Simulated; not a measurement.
Ionisation ladder of cerium, from Ce I to Ce XXII. Each ion is in the ground configuration listed by NIST, and IE = E(next ion) - E(this ion). All-electron calculation, scalar-relativistic Kohn-Sham, BLYP, spin-polarised, spherical densities, finite nucleus; open shells are filled with parallel spins first (spin-orbit coupling, left out, can overturn this in heavy ions); Fermi nuclear charge, rms radius 4.8771 fm. Program: a radial shooting solver on a logarithmic mesh with Libxc functionals.

| species | configuration | E (hartree) | IE, Delta-SCF (eV) | -e(HOMO) (eV) | HOMO | <r> HOMO (bohr) | IE, NIST (eV) | kind | error (eV) |
|---|---|---|---|---|---|---|---|---|---|
| Ce I | [Xe] 4f1 5d1 6s2 | -8860.7952 | 5.901 | 3.089 | 5d up | 2.92 | 5.539 | exp. | +0.362 |
| Ce II | [Xe] 4f1 5d2 | -8860.5783 | 9.701 | 7.500 | 5d up | 2.83 | 10.96 | semi-emp. | -1.255 |
| Ce III | [Xe] 4f2 | -8860.2218 | 20.794 | 13.261 | 4f up | 1.21 | 20.197 | semi-emp. | +0.597 |
| Ce IV | [Xe] 4f1 | -8859.4576 | 37.750 | 28.783 | 4f up | 1.06 | 36.91 | semi-emp. | +0.844 |
| Ce V | [Xe] | -8858.0704 | 66.160 | 59.830 | 5p | 1.64 | 65.6 | semi-emp. | +0.610 |
| Ce VI | [Kr] 4d10 5s2 5p5 | -8855.6390 | 79.097 | 72.599 | 5p down | 1.61 | 78 | semi-emp. | +1.497 |
| Ce VII | [Kr] 4d10 5s2 5p4 | -8852.7322 | 92.361 | 85.703 | 5p down | 1.57 | 91 | theory | +1.361 |
| Ce VIII | [Kr] 4d10 5s2 5p3 | -8849.3380 | 109.49 | 102.39 | 5p up | 1.53 | 106 | theory | +3.5 |
| Ce IX | [Kr] 4d10 5s2 5p2 | -8845.3144 | 123.92 | 116.71 | 5p up | 1.50 | 125 | theory | -1.1 |
| Ce X | [Kr] 4d10 5s2 5p1 | -8840.7605 | 138.49 | 131.24 | 5p up | 1.47 | 140 | theory | -1.5 |
| Ce XI | [Kr] 4d10 5s2 | -8835.6709 | 176.27 | 168.34 | 5s | 1.33 | 172 | theory | +4.3 |
| Ce XII | [Kr] 4d10 5s1 | -8829.1931 | 194.27 | 186.06 | 5s up | 1.31 | 192.2 | semi-emp. | +2.0 |
| Ce XIII | [Kr] 4d10 | -8822.0537 | 313.14 | 298.58 | 4d | 0.716 | 312 | theory | +1.1 |
| Ce XIV | [Kr] 4d9 | -8810.5461 | 342.88 | 328.02 | 4d down | 0.706 | 340 | theory | +2.9 |
| Ce XV | [Kr] 4d8 | -8797.9455 | 373.23 | 358.08 | 4d down | 0.695 | 371 | theory | +2.2 |
| Ce XVI | [Kr] 4d7 | -8784.2297 | 404.13 | 388.72 | 4d down | 0.685 | 403 | theory | +1.1 |
| Ce XVII | [Kr] 4d6 | -8769.3780 | 435.57 | 419.91 | 4d down | 0.676 | 435 | theory | +0.6 |
| Ce XVIII | [Kr] 4d5 | -8753.3711 | 476.31 | 459.93 | 4d up | 0.665 | 472 | theory | +4.3 |
| Ce XIX | [Kr] 4d4 | -8735.8668 | 509.75 | 493.10 | 4d up | 0.656 | 509 | theory | +0.8 |
| Ce XX | [Kr] 4d3 | -8717.1339 | 543.71 | 526.82 | 4d up | 0.647 | 543 | theory | +0.7 |
| Ce XXI | [Kr] 4d2 | -8697.1527 | 578.16 | 561.03 | 4d up | 0.639 | 579 | theory | -0.8 |
| Ce XXII | [Kr] 4d1 | -8675.9059 | 613.01 | 595.70 | 4d up | 0.631 | 613 | theory | 0.0 |

Reference values: NIST Atomic Spectra Database (exp. = measured, semi-emp. = semi-empirical, theory = theoretical value adopted there). Errors are taken from the NIST values before rounding. The ionisation energy per charge of the ion left behind rises most, in proportion, at Ce XIII ([Kr] 4d10), from 16.189 to 24.088 eV. Against the entries that are not theoretical the mean signed error is +0.6 % and the largest -11.5 %. Open shells are spherical and high-spin; term and fine-structure splittings are not resolved. Spin-orbit splitting is averaged out at the scalar-relativistic level.

Time and hardware: 23 timed runs behind this took 0.16 to 0.26 s of wall time each (median 0.2 s), on one thread (processor not recorded).
